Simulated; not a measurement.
**Telling isomers of GaH2O apart by their spectra**

These gas-phase data were calculated for one isomer of GaH2O at PBE0-D3(BJ)/pcseg-1 (harmonic, unscaled wavenumbers; equilibrium rotational constants with average atomic masses):

- rotational constants: 185.5, 10.53, 9.967 GHz
- all wavenumbers above 1500 cm⁻¹: 3878, 1795
- dipole moment: 1.62 D (PBE0/def2-TZVPD)

Candidates:

(1) `[OH][GaH]`, a doublet
(2) `[O][GaH2]`, a doublet

**Question.** Assign the data to one candidate and say why.

**Answer.** Candidate (1). The band at 3878 cm⁻¹ lies where the O–H stretch is expected; (2) has no mode between 3300 and 4000 cm⁻¹.

The same quantities for all candidates:

```
     rotational constants (GHz)  wavenumbers above 1500 cm⁻¹  dipole (D)  E above the lowest, PBE0-D3(BJ)/pcseg-1 (kcal/mol)
(1)         185.5, 10.53, 9.967                   3878, 1795        1.62                                                 0.0
(2)          125.5, 11.22, 10.3                   2049, 2039        2.21                                                34.9
```

Harmonic stretches to hydrogen usually lie a few per cent above observed fundamentals. Each candidate is one conformer. Open shells are spin-unrestricted. Programs: an electronic-structure code.

Timing: 6 timed runs behind this (inputs of 4 atoms) took 5.1 to 29 s of wall time each (median 18 s), on one thread of Arm Neoverse V2. Launch command: `dft run input.yaml --threads 1 --pin off --max-ram 2610MiB --events-out events.jsonl --progress --plain --runs-dir runs`. The hosts were shared, and the program was a development build.
